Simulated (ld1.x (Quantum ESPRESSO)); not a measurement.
## Configuration tests for polonium (TM)

- Element: Po
- Generator: ld1.x (Quantum ESPRESSO) 7.5
- Type: norm-conserving Troullier–Martins (Kleinman–Bylander form)
- Functional: PBE
- Relativity: scalar-relativistic
- Frozen core: [Xe] 4f14
- Valence charge: 16
- Reference configuration: 5d10 6s1 6p5
- Partial waves: 6s (bound): rc 1.45 bohr; 6p (bound): rc 2.15 bohr; 5d (bound): rc 1.80 bohr
- Local potential: all-electron potential smoothed inside 1.35 bohr (lloc = -2)
- Core correction: Bessel-smoothed model core, default radius (core density twice the valence density)

Energies are relative to the spin-unpolarised reference configuration 5d10 6s1 6p5; without spin polarisation the order of configurations can differ from experiment.

```tsv
valence configuration	charge	ΔE all-electron (eV)	error AE − PS (meV)
5d10 6s2 6p4	0	-11.456	-1.1
5d10 6s2 6p3	+1	-2.247	-22
5d10 6s2 6p2	+2	14.748	-22
5d9 6s2 6p5	0	17.896	+78
5d10 6s0 6p6	0	11.775	+7.2
```

What are ΔE and the potential's error for 5d10 6s2 6p1?

ΔE = 40.257 eV all-electron; the error (AE − PS) is -8.4 meV.

What are ΔE and the potential's error for 5d10 6s2 6p3.5?

ΔE = -7.770 eV all-electron; the error (AE − PS) is -13 meV.

Levels in the configuration 5d9 6s2 6p5:

| level | all-electron (eV) | pseudo (eV) |
| --- | --- | --- |
| 5d | -37.721 | -37.127 |
| 6s | -18.820 | -18.514 |
| 6p | -6.608 | -6.439 |

Note: ghost state, extra bound levels that the all-electron valence spectrum of the same l lacks: s at -51.2 eV. A true bound ghost makes a file unfit for plane-wave use.

Run time: the run behind this took 2.2 s of wall time on one thread (processor not recorded).
